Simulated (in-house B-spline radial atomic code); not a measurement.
RPA and G0W0 for Ac3+, [Xe] 4f14 5d10 6s2 6p6, as one setting changes: the highest l of the empty states. Start: PBE. A dash marks a level of low quasi-particle weight. Computed with an all-electron radial atomic-structure program (B-spline basis): all electrons, scalar-relativistic (spin-free one-electron X2C), finite nucleus, each spin shell either full or empty, empty states to the listed l with an (l + 1/2)⁻⁴ tail; G0W0 by contour deformation at full frequency.

Without the two-electron picture change, the correlation of inner shells comes somewhat too large for so heavy an element.

Spin-orbit coupling, left out, splits p levels strongly here.

```csv
highest l of the empty states,RPA summed (Eh),RPA extrapolated (Eh),G0W0 level (eV)
5,-6.7205,-7.9122,6p -47.18
6,?,?,?
7,-7.3965,-7.883,6p -47.17
8,?,?,?
9,-7.6125,-7.8296,6p -47.16
10,-7.6623,-7.8133,6p -47.15
11,-7.6943,-7.8019,6p -47.15
```

Task: What belongs in the row for 8?

Result: RPA summed (Eh): -7.5321; RPA extrapolated (Eh): -7.8538; G0W0 level (eV): 6p -47.16.

Task: What belongs in the row for 6?

Result: RPA summed (Eh): -7.1585; RPA extrapolated (Eh): -7.9107; G0W0 level (eV): 6p -47.18.

Time and hardware: 7 timed runs behind this took 3.9 to 7.2 s of wall time each (median 5.5 s), on one thread of Arm Neoverse V2. The hosts were shared with other jobs.
